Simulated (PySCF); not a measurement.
Worked example for `C/C=C/C/C=N/C` (C6H11N): ionisation energy to the radical cation

Energies: CAM-B3LYP-D3(BJ)/ma-def2-SVP (PySCF, density fitting, integration grid level 2) on PBE0-D3(BJ)/def2-SVP structures. The prefix ma- adds one diffuse s and one diffuse p function on all atoms but H. Zero-point energies come from unscaled GFN2-xTB harmonic frequencies. These were taken at the GFN2-xTB minima.

```
         state       structure       E / Eh
        parent          parent  -289.607801
radical cation          parent  -289.271746
radical cation  radical cation  -289.294131
        parent  radical cation  -289.574956
```

Zero-point energy of the radical cation less that of the parent: -0.097 eV. 1 Eh = 27.2114 eV.

Problem. Work out the vertical and adiabatic ionisation energy.

Solution. Vertical: (-289.271746) − (-289.607801) = 0.336055 Eh = 9.14 eV. Adiabatic: 0.313670 Eh = 8.535 eV, and 8.44 eV with zero-point energy.

Problem. And the inner reorganisation energy of self-exchange?

Solution. The radical cation relaxes by 609.1 meV and the parent by 893.7 meV, so λ = 1503 meV.

Note: ma-def2-SVP is a small basis, whose errors can reach tens of kJ/mol.

Run times: 5 timed runs behind this (inputs of 18 atoms) took 20 s to 13 min of wall time each (median 82 s), on one thread of Intel Xeon at 2.7 GHz. The hosts were shared with other jobs, which can slow a run.
